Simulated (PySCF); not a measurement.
## Excitation energies in several basis sets

Compound: diacetone alcohol, C₆H₁₂O₂.
SMILES: `CC(CC(=O)C)(C)O`

TDDFT with PBE0 (PySCF), vertical singlets, core orbitals frozen in the response, spherical d and f functions. One conformer (not necessarily the lowest) at the PBE0-D3(BJ)/def2-SVP geometry, without solvent, vibrations or thermal averaging.

| basis | functions | diffuse | S1 (eV) | S2 (eV) | S3 (eV) | S4 (eV) | S5 (eV) | LUMO (eV) | α (au) |
| --- | --- | --- | --- | --- | --- | --- | --- | --- | --- |
| 6-31G* | 136 | no | 4.49 | 5.42 | 7.09 | 8.05 | 8.19 | -0.51 | 68.0 |
| 6-31+G* | 168 | yes | 4.47 | 5.48 | 6.56 | 6.72 | 7.07 | -0.86 | 77.3 |
| def2-SVP | 172 | no | 4.48 | 5.42 | 7.04 | 7.54 | 7.65 | -0.68 | 70.3 |
| aug-cc-pVDZ | 292 | yes | 4.44 | 5.48 | 6.22 | 6.42 | 6.96 | -0.88 | 82.9 |

Problem. Compare the sets with the largest diffuse one.

Solution. States are compared by their number. Against the largest diffuse basis here (aug-cc-pVDZ, itself not a converged limit), sets without diffuse functions differ by up to 0.05 eV in S1 and 1.24 eV in S5; the smaller diffuse sets differ by up to 0.04 and 0.11 eV. S1 is led by HOMO-1→LUMO (76%) in 6-31G* and by HOMO→LUMO (75%) in aug-cc-pVDZ. S1 is led by HOMO-1→LUMO (76%) in def2-SVP and by HOMO→LUMO (75%) in aug-cc-pVDZ. State by state, the largest deviation of a set without diffuse functions is S1 0.05, S2 0.06, S3 0.88, S4 1.63, S5 1.24 eV. The same number needn't mean the same state in each row. Against aug-cc-pVDZ the polarisability deviates by -18% in 6-31G*, -7% in 6-31+G*, -15% in def2-SVP. A single + in a Pople set puts diffuse functions on heavy atoms only.

Wall time of the runs with 20 atoms in the input: TDDFT PBE0/6-31G*, 39 s; TDDFT PBE0/6-31+G*, 52 s; TDDFT PBE0/def2-SVP, 52 s; TDDFT PBE0/aug-cc-pVDZ, 2 min. They ran on one thread (processor not recorded). This isn't a like-for-like benchmark.
